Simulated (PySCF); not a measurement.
Compound: ReCp(CO)2(PH3), C₇H₈O₂PRe (singlet state).
SMILES: `[O+]#[C-]->[Re+]1234(<-[PH3])(<-[C-]#[O+])<-[cH]5[cH]->1[cH]->2[cH-]->3[cH]->45`

Method used: TDDFT B3LYP/def2-SVPD, vertical, gas phase, core orbitals frozen in the response, def2 core potentials past Kr (PySCF). Geometry: PBE0-D3(BJ)/def2-SVP; no solvent, vibrations or thermal averaging. Spin–orbit coupling is left out.

```json
{"state": "S1", "E (eV)": "4.28", "ν̃ (cm⁻¹)": "34520", "f": "0.0009", "main configurations (H = HOMO, L = LUMO)": "H→L (72%), H→L+2 (11%), H-1→L+1 (10%)"}
{"state": "S2", "E (eV)": "4.37", "ν̃ (cm⁻¹)": "35250", "f": "0.0038", "main configurations (H = HOMO, L = LUMO)": "H→L+1 (83%)"}
{"state": "S3", "E (eV)": "4.39", "ν̃ (cm⁻¹)": "35430", "f": "0.0014", "main configurations (H = HOMO, L = LUMO)": "H-1→L+1 (79%), H→L (16%)"}
{"state": "S4", "E (eV)": "4.45", "ν̃ (cm⁻¹)": "35890", "f": "0.0042", "main configurations (H = HOMO, L = LUMO)": "H-1→L (71%), H→L+1 (10%), H-1→L+2 (10%)"}
{"state": "S5", "E (eV)": "4.68", "ν̃ (cm⁻¹)": "37780", "f": "0.0000", "main configurations (H = HOMO, L = LUMO)": "H→L+2 (66%), H-2→L+1 (22%)"}
{"state": "S6", "E (eV)": "4.73", "ν̃ (cm⁻¹)": "38140", "f": "0.0012", "main configurations (H = HOMO, L = LUMO)": "H-2→L (86%)"}
{"state": "S7", "E (eV)": "4.87", "ν̃ (cm⁻¹)": "39290", "f": "0.0043", "main configurations (H = HOMO, L = LUMO)": "H-1→L+3 (34%), H-1→L+2 (25%), H-2→L+1 (20%)"}
{"state": "S8", "E (eV)": "4.91", "ν̃ (cm⁻¹)": "39590", "f": "0.0040", "main configurations (H = HOMO, L = LUMO)": "H-1→L+2 (37%), H-1→L+3 (27%), H→L+3 (13%)"}
{"state": "S9", "E (eV)": "5.01", "ν̃ (cm⁻¹)": "40430", "f": "0.021", "main configurations (H = HOMO, L = LUMO)": "H→L+3 (60%)"}
{"state": "S10", "E (eV)": "5.11", "ν̃ (cm⁻¹)": "41210", "f": "0.0028", "main configurations (H = HOMO, L = LUMO)": "H→L+4 (71%), H→L+5 (9%)"}
```

Triplets, Tamm–Dancoff:

```tsv
state	E (eV)	λ (nm)	main configurations (H = HOMO, L = LUMO)
T1	3.97	312.4	H→L (80%)
T2	4.07	304.7	H→L+1 (66%), H-1→L (25%)
T3	4.15	298.9	H-1→L (48%), H→L+1 (24%), H-1→L+1 (13%)
T4	4.16	298.3	H-1→L+1 (65%), H-1→L (10%), H-2→L+1 (10%)
```

The lowest singlet comes at 290 nm (413 kJ/mol) in the ultraviolet; it is very weak; its leading configuration is HOMO→LUMO (72%). The strongest level in the table is S9 at 5.01 eV (247 nm, f = 0.021). For S1 the Löwdin share of rhenium is 52% in HOMO and 19% in LUMO. Of the 10 states listed, 1 reaches f = 0.01 and 1 stays under 0.0005. The listed states span 0.83 eV, and the widest gap between neighbours is 0.23 eV (S4 to S5). No computed singlet lies in the visible range (380 to 750 nm); the lowest, at 290 nm, stands 1.02 eV above its violet end (3.26 eV). Only the lowest 10 singlets were computed, as vertical energies without vibronic structure.

Timing: the TDDFT B3LYP/def2-SVPD run behind this (19 atoms in its input) took 2.1 min (wall time) on one thread of Arm Neoverse V2, with a peak memory of 1.5 GiB. The host was shared, so the time is rough.
